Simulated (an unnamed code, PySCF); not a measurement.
Species: cyclopenta-1,3-diene, C5H6 (charge 0, singlet). 
Coordinates optimised at B3LYP-D3(BJ)/def2-TZVP (unnamed code):
```
C
H 1 1.0967
H 1 1.0967 2 105.98
C 1 1.5009 2 111.95 3 122.32
C 4 1.3437 1 109.10 2 120.58
H 4 1.0795 5 126.87 1 180.00
H 5 1.0808 4 126.18 6 0.00
C 5 1.4651 7 124.53 4 180.00
C 8 1.3437 5 109.29 7 -180.00
H 9 1.0795 8 126.87 5 180.00
H 8 1.0808 9 126.18 10 0.00
```
Charge 0, spin multiplicity 1.

Property: vertical ionisation energy (to the doublet state of charge +1; each state is the SCF solution reached for its spin; for the singlet the Hartree-Fock reference is unstable and T1 is 0.011), in eV. Cores are frozen in the correlated levels unless marked. UHF or UKS for open shells. No spin-orbit coupling. Non-relativistic. 

```
level                 program  vertical ionisation energy (eV)
--------------------  -------  -------------------------------
HF/aug-cc-pVDZ        unnamed                             7.11
HF/aug-cc-pVTZ        unnamed                             7.10
SVWN5/def2-TZVPD      unnamed                             8.75
PBE/def2-TZVPD        unnamed                             8.47
B3LYP/def2-TZVPD      unnamed                             8.45
PBE0/def2-TZVPD       unnamed                             8.42
BHLYP/def2-TZVPD      unnamed                             8.21
CAM-B3LYP/def2-TZVPD  unnamed                             8.48
wB97M-V/def2-TZVPD    unnamed                             8.49
wB97X-V/def2-TZVPD    unnamed                             8.47
B2PLYP/def2-TZVPD     unnamed                             8.51
MP2/aug-cc-pVDZ       unnamed                             8.82
CCSD/aug-cc-pVDZ      unnamed                             8.52
CCSD(T)/aug-cc-pVDZ   unnamed                             8.62
```

For comparison, minus the highest occupied orbital energy (PySCF): 5.73 eV at TPSSh/def2-TZVPD, 5.56 eV at SVWN5/def2-TZVPD, 7.51 eV at M06-2X/def2-TZVPD.
